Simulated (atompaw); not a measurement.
PBEsol PAW (atompaw) dataset for Cm (Z = 96), scalar-relativistic all-electron reference.

curium, PAW, made with atompaw 4.2.0.5 (PBEsol, scalar-relativistic). Core [Rn], reference 5f6.5 6d1.5 7s2 7p0. Waves: 7s (bound): rc 3.00 bohr; 7s channel at 1.5 Ry: rc 2.95 bohr; 7p (bound, empty): rc 3.00 bohr; 7p channel at 0.75 Ry: rc 3.00 bohr; 6d (bound): rc 3.00 bohr; 6d channel at 2.45 Ry: rc 3.00 bohr; 5f (bound): rc 1.00 bohr; 5f channel at -0.3 Ry: rc 1.00 bohr. Local part: bessel scheme, radius 2.70 bohr. Core correction: smooth core density matched at 1.90 bohr. Augmentation charge: sinc compensation charge, radius 2.50 bohr; PAW radius 3.00 bohr; waves and projectors: custom rrkj gramschmidtortho.

Poles of the logarithmic derivatives, all-electron (AE) and pseudo (PS). s: poles at 1.9 (AE) and 1.9 (PS) Ry. p: poles at -1.8, 3.7 (AE) and 3.0 (PS) Ry. d: poles at 0.7 (AE) and 0.7 (PS) Ry. f: poles at -0.6, 3.6 (AE) and -0.6, 3.8 (PS) Ry. Test radius 3.02 bohr.

* Cutoffs needed: 160 Ry and 260 Ry (the cutoffs (Ry, on a coarse ladder) from which the occupation-weighted sum of valence levels, in a spherical-Bessel basis at the reference potential, stays within 10 and 1 mRy of its value at 400 Ry)
* Ghost test: ghost state, extra bound levels that the all-electron valence spectrum of the same l lacks: p at -139.3 eV; a true bound ghost makes a file unfit for plane-wave use (spherical-Bessel basis up to 400 Ry, 20 bohr box)
* Lowest eigenvalue of the overlap operator: 0.00 (p channel)
* Overlap eigenvalues printed by atompaw (projector basis): 0.000813, 0.0888, 0.115, 1.46, 2.07, 4.47, 15.8, 16.1
* Share of each valence orbital outside the PAW sphere: 7s 69 %, 7p 94 %, 6d 41 %, 5f 1 %

Cost: the atompaw run behind this took 11 s of wall time on one thread (processor not recorded).
